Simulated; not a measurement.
C6H7N, charge +1, doublet, at a GFN2-xTB geometry (a state made from the parent by changing its charge; the spin is typed, not shown lowest). Base run: BLYP/cc-pVDZ run with an electronic-structure code.

Here is a job for the program.
Input:
```yaml
crystal:
  periodic: [false, false, false]
  atoms:
    - {symbol: N, position_ang: [2.24411395, -0.28895248, 0.14635090]}
    - {symbol: C, position_ang: [0.93211358, -0.12001910, 0.06078820]}
    - {symbol: C, position_ang: [0.32522718, 1.08739034, 0.52467579]}
    - {symbol: C, position_ang: [-1.03079922, 1.25059773, 0.43116173]}
    - {symbol: C, position_ang: [-1.82871119, 0.23546515, -0.11926022]}
    - {symbol: C, position_ang: [-1.24912091, -0.95703484, -0.57984774]}
    - {symbol: C, position_ang: [0.10468008, -1.14274527, -0.49663919]}
    - {symbol: H, position_ang: [2.68392774, -1.14050543, -0.17937025]}
    - {symbol: H, position_ang: [2.83917703, 0.42934956, 0.53956200]}
    - {symbol: H, position_ang: [0.95089633, 1.85997375, 0.94584035]}
    - {symbol: H, position_ang: [-1.49248941, 2.16122649, 0.78053840]}
    - {symbol: H, position_ang: [-2.89732765, 0.37306038, -0.18895052]}
    - {symbol: H, position_ang: [-1.87704784, -1.72736433, -1.00028428]}
    - {symbol: H, position_ang: [0.56372906, -2.05499716, -0.84706338]}
basis:
  gaussian:
    orbitals: cc-pVDZ
hamiltonian:
  xc: blyp
total_charge: 1
magnetization: {spin_polarized: true, initial_magnetization: 1}
```

Variants of this job, named by their change:

| change | ΔE vs base (mEh) |
|---|---|
| base | 0.000 |
| nuclear_model = gaussian | 0.027 |
| lower_state_search = full | 0.000 |
| final_grid = 6, 12, 29 | -0.004 |
| final_grid = 14, 28, 59 | -0.002 |
| point_charge = charge:0.5 position_ang:5.0214, -2.6998, 1.7521 | 51.944 |
| forces = on | 0.000 |
| accuracy = high | 0.001 |
| final_grid = 4, 8, 17 | 0.390 |
| lower_state_search = off | 0.000 |
| point_charge = charge:-1.0 position_ang:0.8667, 2.5252, 5.3169 | -87.378 |
